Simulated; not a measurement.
Reaction (redistribution): `CC[Se]C=N` + `[NH2][AlH][SiH3]` → `CC[Se][SiH3]` + `N=[CH][AlH][NH2]`

Calculated with an electronic-structure code (gas phase, PBE0-D4/def2-TZVP geometries, no zero-point term in ΔE). CBS: MP2 limit from def2 TZ/QZ plus the TZ coupled-cluster correction, frozen cores. Functionals use def2-TZVPP. B3LYP here is the variant with VWN-RPA as its local correlation; programs differ in this. For Se outer-core shells are correlated without core-valence functions, which leaves a few kJ/mol of doubt a bond. Scalar relativity is left out up to krypton. Each species was taken in one conformer, which may not be the lowest.

```csv
level,ΔE (eV)
PBE-D4,-0.30
B3LYP-D4,-0.49
B2PLYP,-0.53
r2SCAN,-0.40
PBE0,-0.41
HF/def2-TZVPP,-0.75
MP2/def2-TZVPP,-0.58
CCSD(T)/def2-TZVPP,-0.52
```

Task: What does CCSD(T)/CBS give? (Estimate.)

Result: the program gave: -0.59 eV. The listed levels differ from it by 0.29, 0.10, 0.06, 0.19, 0.18, -0.16, 0.01, 0.07 eV.

Largest T1 diagnostic among the species: 0.013.

In def2-TZVPP, CCSD(T) changes the Hartree–Fock value by +0.22 eV (the triples alone add +0.04 eV) and MP2 changes it by +0.17 eV. From PBE to PBE0 (25 % exact exchange), in def2-TZVPP and without D4, ΔE moves by −0.12 eV.

CCSD(T)/CBS has its own doubt, a few kJ/mol and more with outer-core shells, so smaller differences from it don't rank the levels.

Wall-clock times of runs on species here (9 to 12 atoms): PBE-D4/def2-TZVPP single point (4 runs), 2 to 2.9 s each; B3LYP-D4/def2-TZVPP single point (4 runs), 3.3 to 6 s each; PBE0-D4/def2-TZVP relaxation (4 runs), 17 to 30 s each; CCSD(T)/def2-TZVPP single point (4 runs), 28 s to 4.8 min each. They ran on 2 to 4 threads of various AMD EPYC and Arm Neoverse processors. The hosts were shared, so the times are rough. The program was a development build.
